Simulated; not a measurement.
Reactions of CH7NOSi2 (`N[Si]1(O)C[SiH2]1`).

Isolated molecules relaxed with PBE0-D4/def2-TZVP; ΔE leaves out vibrations. CBS: MP2 limit from def2 TZ/QZ plus the TZ coupled-cluster correction, frozen cores. This one scheme is used for every species, atoms too. DFT in def2-TZVPP. Open shells (•) are unrestricted, without spin–orbit coupling. Spin–orbit coupling would lower the free atoms: a little for C, O, Si. Each species was taken in one conformer, which may not be the lowest. Close contacts that the SMILES don't draw, and that count in the energies: H···Si 1.65 Å in `C[Si]1(N)C[SiH2]1`; H···Si 1.63 Å in `O[SiH]1C[SiH2]1`.

```
                                                                     reaction  CCSD(T)/CBS(def2) (eV)
                        `N[Si]1(O)C[SiH2]1` + CH₄ → `C[Si]1(N)C[SiH2]1` + H₂O                       ?
                 `N[Si]1(O)C[SiH2]1` + `BOC=N` → `O[SiH]1C[SiH2]1` + `N=COBN`                   -0.55
                                     `N[Si]1(O)C[SiH2]1` → `[SiH3]N[SiH]1CO1`                    0.37
`N[Si]1(O)C[SiH2]1` + `C[Si](O)(S)Cl` → `O[Si]1(S)C[SiH2]1` + `C[Si](N)(O)Cl`                   -0.12
                           `N[Si]1(O)C[SiH2]1` + H₂ → `O[SiH]1C[SiH2]1` + NH₃                       ?
                        `N[Si]1(O)C[SiH2]1` + H₂S → `O[Si]1(S)C[SiH2]1` + NH₃                   -0.11
                                    `N[Si]1(O)C[SiH2]1` → `N[SiH2]C1O[SiH2]1`                    1.12
                            `N[Si]1(O)C[SiH2]1` → C• + 7 H• + N• + O• + 2 Si•                   44.25
         `N[Si]1(O)C[SiH2]1` + `CO[SiH2]N` → `N[SiH]1C[SiH2]1` + `N[SiH2]OCO`                       ?
                                   `N[Si]1(O)C[SiH2]1` → `N=C(O)[SiH2][SiH3]`                    1.92
```

(1) Fill in the missing values. (Estimate.)

Largest T1 diagnostic: 0.015, for `BOC=N`.

Results:

(1) Computed: `N[Si]1(O)C[SiH2]1` + CH₄ → `C[Si]1(N)C[SiH2]1` + H₂O: +1.15 eV; `N[Si]1(O)C[SiH2]1` + H₂ → `O[SiH]1C[SiH2]1` + NH₃: +0.64 eV; `N[Si]1(O)C[SiH2]1` + `CO[SiH2]N` → `N[SiH]1C[SiH2]1` + `N[SiH2]OCO`: +1.56 eV.

Wall times of runs on species here (2 to 14 atoms): PBE0-D4/def2-TZVPP single point (19 runs), 0.05 to 4.2 s each on 2 to 4 threads; PBE0-D4/def2-TZVP relaxation (19 runs), 0.15 s to 2.3 min each on 2 to 4 threads, plus one NVIDIA H100 GPU for one of the runs; PBE0-D4/def2-TZVP vibrational analysis (13 runs), 0.15 s to 10 min each on 2 to 4 threads; CCSD(T)/def2-TZVPP single point (19 runs), 0.1 s to 7.9 min each on 2 to 4 threads, plus one NVIDIA H100 GPU for one of the runs. They ran on various AMD EPYC, Arm Neoverse and Intel Xeon processors (where recorded). Some hosts and some GPUs were shared with other jobs. The program was a development build.
